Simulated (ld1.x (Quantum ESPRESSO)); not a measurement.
## Logarithmic derivatives: holmium (Ho), PAW

```
Element                 : holmium
Generator               : ld1.x (Quantum ESPRESSO) 7.5
Type                    : PAW
Functional              : LDA (PZ)
Relativity              : scalar-relativistic
Frozen core             : [Kr] 4d10
Valence charge          : 21
Reference configuration : 4f11 5s2 5p6 5d0 6s1 6p1
Partial waves           : 5s (bound): rcut 1.75, rcutus 2.05 bohr; 6s (bound): rcut 1.75, rcutus 2.05 bohr; 5p (bound): rcut 2.00, rcutus 2.35 bohr; 6p (bound): rcut 2.00, rcutus 2.35 bohr; 5d (bound, empty): rcut 2.25, rcutus 3.15 bohr; 5d channel at 4.25 Ry: rcut 2.25, rcutus 3.15 bohr; 4f (bound): rcut 1.20, rcutus 1.30 bohr; 4f channel at 0.1 Ry: rcut 1.20, rcutus 1.30 bohr
Local potential         : all-electron potential smoothed inside 2.35 bohr (lloc = -1)
Core correction         : a·sin(br)/r model core inside 1.05 bohr
Augmentation charge     : GAUSS, radius 1.25 bohr
```

The phase is arctan(r·u′/u) with u = r·R(r), unwrapped; energies in Ry, scanned from -6 to 5 Ry. A pole is an energy at which the radial function vanishes at the test radius. The pseudo phase is shifted by a multiple of π to meet the all-electron one at the reference energy, and phase errors are pseudo minus all-electron; the curves can meet again beyond the range given. Levels narrower than the energy grid can be missing from the lists of poles.

**Question.** For each channel, where are the poles, and over which energies does the pseudopotential scatter like the atom?

**Answer.**

```tsv
channel	radius (bohr)	reference energy (Ry)	poles, all-electron	poles, pseudo	unbroken range about the reference energy with phases within 0.05 rad	phase error 1 Ry above the reference energy (rad)
s	3.41	-0.35	-3.82, 1.02	-3.82, 1.02	below 3.1	+0.000
p	3.41	-0.14	-1.98, 2.04	-1.98, 1.61, 4.01	below 1.4	-0.029
d	3.41	-0.17	0.27, 3.94	0.27, 3.94	the whole range	-0.003
f	3.41	-0.36	-0.34, 2.52	-0.34, 2.52	below 4.0	-0.000
```

The ghost test of this file was not conclusive. Its overlap operator is not positive definite in a basis up to 400 Ry (lowest eigenvalue s -0.04), so the file is unfit for use: the generalised eigenproblem breaks down once the basis is large enough, and its test numbers describe a broken file.

Phases in the s channel:

```
E (Ry)  all-electron  pseudo
 -6.00         1.443   1.443
 -5.48         1.435   1.435
 -4.96         1.427   1.427
 -4.44         1.416   1.416
 -3.92         1.383   1.383
 -3.40        -1.745  -1.745
 -2.88        -1.768  -1.768
 -2.36        -1.798  -1.798
 -1.84        -1.846  -1.846
 -1.32        -1.938  -1.938
 -0.80        -2.199  -2.199
 -0.28        -3.568  -3.568
  0.24        -4.470  -4.469
  0.76        -4.662  -4.661
  1.28        -4.753  -4.752
  1.80        -4.826  -4.824
  2.32        -4.917  -4.912
  2.84        -5.099  -5.079
  3.36        -5.884  -5.727
  3.88        -7.327  -7.238
  4.40        -7.628  -7.598
  4.92        -7.731  -7.713
```

The run behind this took 5.5 s of wall time on one thread (processor not recorded).
